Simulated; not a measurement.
Consider the substitution at a C–C bond: `C=C(Cl)OCC` + `FC1BN1` → `CN1BC1F` + `C=C(Cl)OC`.

Calculated with an electronic-structure code (gas phase, PBE0-D4/def2-TZVP geometries, no zero-point term in ΔE). CBS: MP2 limit from def2 TZ/QZ plus the TZ coupled-cluster correction, frozen cores. One conformer a species, not always the lowest.

`C=C(Cl)OCC`:

Cartesian coordinates in Å:
```
C -1.157 -2.196 -0.612
C -1.118 -1.017 -0.011
Cl -2.593 -0.179 0.410
O 0.011 -0.426 0.384
C 0.231 0.923 -0.037
C 1.576 1.351 0.485
H -2.096 -2.683 -0.824
H -0.226 -2.684 -0.868
H -0.568 1.558 0.355
H 0.194 0.960 -1.132
H 1.600 1.297 1.575
H 2.369 0.714 0.089
H 1.777 2.381 0.186
```

`FC1BN1`:

```xyz
7

F    -0.288    1.617   -0.778
C    -0.281    0.628    0.188
B    -0.460   -0.853   -0.221
N     0.758   -0.332    0.062
H    -0.453    1.094    1.155
H    -1.035   -1.824   -0.572
H     1.759   -0.330    0.165
```

`CN1BC1F`:

Cartesian coordinates in Å:
```
C -0.511 -0.661 1.116
N -0.093 0.219 0.070
B 0.140 1.402 -0.544
C 0.497 0.054 -1.209
F 1.805 -0.411 -1.196
H -1.270 -1.358 0.747
H -0.928 -0.082 1.939
H 0.339 -1.241 1.484
H 0.067 2.578 -0.435
H -0.047 -0.501 -1.972
```

`C=C(Cl)OC`:

```xyz
10

C     1.590   -0.397    0.932
C     0.352    0.005    0.695
Cl   -0.936   -0.348    1.820
O     0.012    0.762   -0.352
C    -1.098    0.338   -1.129
H     2.362   -0.171    0.209
H     1.842   -0.920    1.841
H    -1.172    1.044   -1.954
H    -2.019    0.358   -0.543
H    -0.933   -0.671   -1.519
```

```tsv
species	CCSD(T)/CBS(def2) energy (Eh)
`C=C(Cl)OCC`	-691.33963
`FC1BN1`	-219.10976
`CN1BC1F`	-258.36641
`C=C(Cl)OC`	-652.07347
```

(1) Work out ΔE.

Largest T1 diagnostic among the species: 0.014.

Answers

(1) ΔE = (-258.36641) + (-652.07347) − (-691.33963) − (-219.10976) = 0.00951 Eh = +25.0 kJ/mol.

Wall-clock times of runs on species here (7 to 13 atoms): PBE0-D4/def2-TZVP relaxation (4 runs), 21 to 82 s each on 2 to 4 threads, plus one NVIDIA H100 GPU for one of the runs; PBE0-D4/def2-TZVP vibrational analysis (2 runs), 60 s to 9.2 min each on 2 threads. They ran on various AMD EPYC and Arm Neoverse processors. The hosts and some GPUs were shared, and the program was a development build.
